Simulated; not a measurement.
Input:
A basis named .json is the Basis Set Exchange file of that set.

Input:
```yaml
crystal:
  periodic: [false, false, false]
  atoms:
    - {symbol: C, position_ang: [-0.00000000, -0.00000000, -0.76527862]}
    - {symbol: F, position_ang: [0.00000000, 0.00000000, 0.51018575]}
basis:
  gaussian:
    orbitals: def2-TZVPP
    fitting: {mean_field: def2-universal-jkfit, correlation: def2-TZVPP-RIFIT.json}
magnetization: {spin_polarized: true, initial_magnetization: 1}
correlation: {method: mp2, electrons: outside_noble_gas}
```

Task: Which total energy does the run end on?

Result: -137.58143 Eh (RI-MP2/def2-TZVPP). The basis has 62 functions.
